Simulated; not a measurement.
Exchange energies: the exact (Fock) value of the Kohn-Sham orbitals and density-functional approximations, as 100 (|E| - |E exact|)/|E exact|, negative where the magnitude is too small. Species: Sr2+ [Kr]; At2+ [Hg] 6p3; Hs2+ [Rn] 5f14 6d5 7s1. All-electron calculation, non-relativistic Kohn-Sham, exchange-only B88, spin-polarised, spherical densities, point nucleus. Program: a radial shooting solver on a logarithmic mesh with Libxc functionals. Every spin shell is full or empty, so the densities are truly spherical. Functionals are evaluated on that one density, not self-consistently.

functional           Sr2+      At2+      Hs2+
exact (hartree)  -101.622  -379.738  -560.952
LDA                 -5.45     -3.73     -3.33
B88                 +0.04     +0.03     +0.04
PBE                 -0.44     -0.37     -0.34
PBEsol              -2.50     -1.78     -1.60
RPBE                -0.19     -0.26     -0.25
PW86                -0.03     -0.44     -0.50
AM05                -5.02     -3.55     -3.18
SOGGA               -2.52     -1.79     -1.61
G96                 +0.32     +0.44     +0.47
EV93                -0.09     -0.56     -0.59
SCAN                +0.24     +0.02     -0.04
r2SCAN              -0.04     -0.21     -0.25
Tao-Mo              -0.71     -0.86     -0.83

Cost: 3 timed runs behind this needed 0.2 to 0.39 s of wall time each, on one thread (processor not recorded).
